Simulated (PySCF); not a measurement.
A geometry optimisation, step by step.

Species: 4-mercaptobutyric acid, C₄H₈O₂S.
Numbering: `[O:1]=[C:2]([OH:3])[CH2:4][CH2:5][CH2:6][SH:7]` (hydrogens: H8 on O3; H9, H10 on C4; H11, H12 on C5; H13, H14 on C6; H15 on S7)

Method: PBE0-D3(BJ)/def2-SVP geometry optimisation, gas phase (PySCF); density fitting, grid level 2; the optimiser is geomeTRIC in internal coordinates, started from a GFN2-xTB structure. The frame can shift and turn from step to step; on so coarse a grid that alone can change the energy by a few meV, and forces under 0.02 eV/Å are noise.

Step 0: E = -19186.2264 eV, largest atomic force 0.780 eV/Å
```
atom  x, y, z in Å  |  force x, y, z in eV/Å
O1     -1.949    0.684    0.661    0.039   0.104   0.242
C2     -1.685    0.188   -0.401   -0.244  -0.023  -0.234
O3     -2.473    0.325   -1.475    0.024  -0.108  -0.360
C4     -0.478   -0.661   -0.711   -0.036   0.144   0.687
C5      0.502   -0.721    0.456   -0.288   0.536  -0.386
C6      1.231    0.599    0.657    0.368  -0.426  -0.539
S7      2.248    1.073   -0.786   -0.284   0.535  -0.004
H8     -3.245    0.873   -1.262    0.192  -0.048   0.271
H9     -0.838   -1.658   -0.969   -0.145  -0.285  -0.179
H10     0.006   -0.248   -1.599    0.138   0.037  -0.303
H11     1.227   -1.519    0.281    0.190  -0.255   0.001
H12    -0.045   -0.946    1.374   -0.152  -0.160   0.280
H13     0.522    1.415    0.783   -0.221   0.280   0.150
H14     1.886    0.560    1.527    0.086   0.063   0.356
H15     3.089    0.042   -0.714    0.332  -0.395   0.019
```

Step 1: E = -19186.2677 eV, largest atomic force 0.165 eV/Å
```
atom  x, y, z in Å  |  force x, y, z in eV/Å
O1     -1.951    0.683    0.622   -0.024   0.020  -0.048
C2     -1.721    0.098   -0.405    0.057  -0.069   0.050
O3     -2.605    0.030   -1.409   -0.002  -0.004   0.081
C4     -0.460   -0.661   -0.714   -0.026  -0.047  -0.102
C5      0.540   -0.654    0.427    0.004  -0.072   0.047
C6      1.250    0.676    0.629   -0.012   0.116   0.078
S7      2.257    1.238   -0.781    0.064  -0.153   0.000
H8     -3.396    0.495   -1.097   -0.018   0.062  -0.060
H9     -0.768   -1.687   -0.983    0.050   0.046   0.015
H10    -0.009   -0.236   -1.629   -0.028  -0.001   0.018
H11     1.290   -1.446    0.255   -0.038   0.030   0.008
H12     0.016   -0.906    1.365    0.047   0.004  -0.031
H13     0.510    1.479    0.785    0.042  -0.058  -0.003
H14     1.883    0.647    1.529   -0.034  -0.004  -0.029
H15     3.142    0.209   -0.750   -0.083   0.127  -0.023
```

Step 2: E = -19186.2731 eV, largest atomic force 0.177 eV/Å
```
atom  x, y, z in Å  |  force x, y, z in eV/Å
O1     -1.942    0.694    0.615    0.067  -0.031   0.078
C2     -1.713    0.085   -0.399   -0.066   0.154  -0.056
O3     -2.590    0.041   -1.410    0.031  -0.080  -0.059
C4     -0.457   -0.683   -0.703   -0.068  -0.061   0.006
C5      0.545   -0.669    0.437   -0.014  -0.006   0.004
C6      1.237    0.672    0.634    0.022   0.030   0.009
S7      2.210    1.248   -0.794   -0.008   0.009   0.001
H8     -3.358    0.564   -1.131    0.029  -0.007   0.008
H9     -0.760   -1.709   -0.969    0.010  -0.003   0.006
H10    -0.009   -0.259   -1.618   -0.013   0.011   0.006
H11     1.301   -1.452    0.262    0.006   0.010   0.003
H12     0.033   -0.925    1.379   -0.005  -0.014  -0.006
H13     0.487    1.461    0.798    0.002  -0.008   0.001
H14     1.880    0.653    1.526    0.010  -0.006  -0.007
H15     3.115    0.244   -0.785   -0.002   0.002   0.005
```

Step 3: E = -19186.2721 eV, largest atomic force 0.213 eV/Å
```
atom  x, y, z in Å  |  force x, y, z in eV/Å
O1     -1.917    0.705    0.620   -0.164   0.011  -0.127
C2     -1.708    0.091   -0.396    0.204  -0.059  -0.018
O3     -2.573    0.037   -1.417   -0.078   0.120   0.128
C4     -0.461   -0.693   -0.695    0.036  -0.046   0.047
C5      0.545   -0.676    0.443   -0.008   0.030  -0.031
C6      1.231    0.669    0.639    0.014  -0.023  -0.022
S7      2.180    1.259   -0.799   -0.039   0.067   0.005
H8     -3.332    0.585   -1.164   -0.026  -0.019  -0.003
H9     -0.766   -1.718   -0.957   -0.015  -0.017   0.004
H10    -0.015   -0.272   -1.612    0.018  -0.003  -0.009
H11     1.302   -1.456    0.263    0.030  -0.002   0.000
H12     0.039   -0.936    1.387   -0.024  -0.017   0.007
H13     0.477    1.450    0.815   -0.014   0.015   0.009
H14     1.883    0.651    1.524    0.026  -0.008   0.002
H15     3.095    0.268   -0.807    0.039  -0.050   0.008
```

Step 4: E = -19186.2750 eV, largest atomic force 0.051 eV/Å
```
atom  x, y, z in Å  |  force x, y, z in eV/Å
O1     -1.930    0.711    0.608    0.008   0.019  -0.013
C2     -1.707    0.095   -0.404   -0.016  -0.044   0.020
O3     -2.582    0.037   -1.416    0.006   0.018  -0.012
C4     -0.460   -0.692   -0.697    0.019   0.011   0.005
C5      0.545   -0.674    0.441   -0.006   0.025  -0.011
C6      1.236    0.669    0.639   -0.011  -0.007  -0.004
S7      2.190    1.262   -0.794   -0.015   0.011   0.002
H8     -3.345    0.573   -1.151   -0.003  -0.004   0.005
H9     -0.767   -1.718   -0.956   -0.016   0.003   0.009
H10    -0.012   -0.274   -1.615    0.014  -0.008  -0.009
H11     1.303   -1.455    0.262    0.011   0.001  -0.001
H12     0.037   -0.934    1.384   -0.007  -0.009   0.002
H13     0.484    1.453    0.817   -0.006   0.004   0.009
H14     1.888    0.646    1.525    0.010  -0.008  -0.004
H15     3.102    0.266   -0.800    0.013  -0.012   0.000
```

Step 5: E = -19186.2754 eV, largest atomic force 0.025 eV/Å
```
atom  x, y, z in Å  |  force x, y, z in eV/Å
O1     -1.926    0.720    0.601    0.004  -0.004   0.011
C2     -1.706    0.096   -0.406    0.003   0.021  -0.014
O3     -2.579    0.039   -1.419    0.000  -0.013  -0.006
C4     -0.460   -0.695   -0.695    0.006   0.001  -0.005
C5      0.546   -0.675    0.442   -0.004   0.006   0.001
C6      1.234    0.668    0.642   -0.011   0.005   0.005
S7      2.182    1.268   -0.793   -0.002  -0.003  -0.002
H8     -3.342    0.576   -1.154    0.000   0.001   0.001
H9     -0.770   -1.721   -0.950   -0.007  -0.001   0.007
H10    -0.010   -0.282   -1.615    0.001  -0.007  -0.001
H11     1.304   -1.454    0.262    0.004   0.004   0.002
H12     0.037   -0.938    1.385   -0.001  -0.007  -0.002
H13     0.482    1.450    0.826    0.002  -0.002   0.006
H14     1.890    0.642    1.524    0.005  -0.004  -0.005
H15     3.097    0.273   -0.805   -0.001   0.003   0.000
```

Step 6: E = -19186.2760 eV, largest atomic force 0.029 eV/Å
```
atom  x, y, z in Å  |  force x, y, z in eV/Å
O1     -1.917    0.739    0.587    0.004  -0.008   0.016
C2     -1.700    0.101   -0.412   -0.002   0.026  -0.014
O3     -2.574    0.038   -1.424    0.000  -0.017  -0.004
C4     -0.459   -0.701   -0.692    0.004   0.008  -0.014
C5      0.546   -0.679    0.445   -0.003  -0.006   0.006
C6      1.231    0.666    0.648   -0.006   0.006   0.009
S7      2.163    1.279   -0.791    0.007  -0.004  -0.004
H8     -3.333    0.582   -1.165    0.003   0.003  -0.001
H9     -0.776   -1.727   -0.937   -0.005  -0.003   0.004
H10    -0.005   -0.300   -1.615   -0.004  -0.008   0.004
H11     1.307   -1.455    0.263    0.000   0.003   0.003
H12     0.039   -0.945    1.388    0.001  -0.004  -0.004
H13     0.478    1.443    0.846    0.005  -0.004   0.002
H14     1.897    0.634    1.523    0.003   0.000  -0.003
H15     3.084    0.290   -0.818   -0.006   0.007   0.002
```

Step 7: E = -19186.2763 eV, largest atomic force under 0.02 eV/Å
```
atom  x, y, z in Å  |  force x, y, z in eV/Å
O1     -1.909    0.754    0.574   -0.001  -0.005   0.004
C2     -1.695    0.106   -0.418    0.001   0.008  -0.003
O3     -2.569    0.036   -1.430    0.000  -0.003   0.001
C4     -0.459   -0.706   -0.690    0.005   0.010  -0.008
C5      0.546   -0.682    0.448    0.001  -0.004   0.003
C6      1.229    0.664    0.654   -0.004  -0.001   0.005
S7      2.146    1.291   -0.788    0.003  -0.002  -0.003
H8     -3.325    0.588   -1.178    0.001   0.001  -0.001
H9     -0.783   -1.733   -0.925   -0.001  -0.002   0.003
H10    -0.002   -0.316   -1.616   -0.003  -0.004   0.002
H11     1.309   -1.456    0.264   -0.001   0.001   0.001
H12     0.041   -0.952    1.390    0.000   0.000  -0.002
H13     0.476    1.438    0.865    0.001  -0.001   0.000
H14     1.903    0.627    1.522    0.000   0.001  -0.001
H15     3.071    0.306   -0.829   -0.002   0.003   0.000
```

Problem. Summarise the path.

Solution. The energy falls by 4.82 kJ/mol from step 0 to step 7; nine tenths of that is first reached at step 2. It rises by more than 0.2 meV at step 3. The largest force goes from 0.780 to under 0.02 eV/Å. Among the bonds S7–H15 changes most, from 1.332 to 1.352 Å; the atoms move by 0.091 Å rms after alignment.

Problem. Follow the three bonds and two angles with the largest change from start to end.

Solution. 
```tsv
step	E above end (kJ/mol)	largest force (eV/Å)	S7–H15 (Å)	C6–H13 (Å)	C4–H10 (Å)	C2–O3–H8 (°)	C4–C5–C6 (°)
0	4.82	0.780	1.332	1.089	1.093	110.5	112.0
1	0.83	0.165	1.357	1.103	1.105	105.9	114.3
2	0.32	0.177	1.352	1.101	1.104	106.5	113.9
3	0.40	0.213	1.349	1.100	1.103	106.5	113.9
4	0.13	0.051	1.351	1.100	1.104	106.5	114.1
5	0.09	0.025	1.352	1.100	1.104	106.4	114.1
6	0.03	0.029	1.352	1.100	1.104	106.4	114.3
7	0.00	under 0.02	1.352	1.100	1.104	106.4	114.4
```

What follows is the cost of the whole optimisation. The run took 78 s wall on one thread of an Arm Neoverse V2, shared host with 192 logical CPUs at a one-minute load of 78, and the process peaked at 0.70 GiB of memory.
